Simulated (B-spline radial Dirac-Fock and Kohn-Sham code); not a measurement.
## Sg⁴⁺: photoemission with 2380 eV photons

System: seaborgium as Sg⁴⁺, [Rn] 5f14 6d2 (predicted ground configuration).

Level of theory: independent-particle photoionisation in a Dirac-Hartree-Slater potential with a Latter tail, all multipoles, thresholds from Dirac-Fock ΔSCF; a radial B-spline solver. The asymmetry parameter β is from the dipole term alone. Kinetic energies are from the vacuum level. Open shells are spread statistically over j, without multiplet splitting.

The last column is dσ/dΩ = σ/(4π) · [1 − (β/2) P₂(cos θ)] at θ = 0° from the beam of unpolarised light.

```
subshell  electrons  binding (eV)  kinetic (eV)  σ (kb)      β  dσ/dΩ (kb/sr)
   4p1/2          2        2269.1         110.9    10.0  -0.43          0.970
   4p3/2          4        1738.3         641.7    73.2   0.64           3.97
   4d3/2          4        1388.8         991.2     106   0.57           6.01
   4d5/2          6        1298.2        1081.8     159   1.00           6.30
   4f5/2          6         837.2        1542.8     178   0.95           7.41
   4f7/2          8         811.9        1568.1       ?      ?              ?
      5s          2         651.4        1728.6    6.20   1.14          0.211
   5p1/2          2         553.5        1826.5    5.18   1.20          0.165
   5p3/2          4         411.4        1968.6    23.0   1.19          0.743
   5d3/2          4         267.4        2112.6    25.7   1.04          0.980
   5d5/2          6         246.4        2133.6    37.0   1.35          0.954
   5f5/2          6         79.75        2300.3    22.9   1.13          0.796
   5f7/2          8         76.13        2303.9    28.2   1.13          0.981
      6s          2         143.3        2236.7    1.49   1.23         0.0459
   6p1/2          2         108.9        2271.1    1.14   1.34         0.0300
   6p3/2          4         81.75        2298.2    4.12   1.26          0.121
   6d3/2        0.8         45.79        2334.2   0.598   1.11         0.0213
   6d5/2        1.2         44.13        2335.9   0.837   1.39         0.0204
```

Question: What are σ and β for 4f7/2?

Answer: σ = 223 kb, the largest of all subshells and 25 % of the total, and β = 0.98, which gives dσ/dΩ = 9.09 kb/sr.

Values without a named source are computed, but for edge energies of neutral atoms, which are taken from tables.
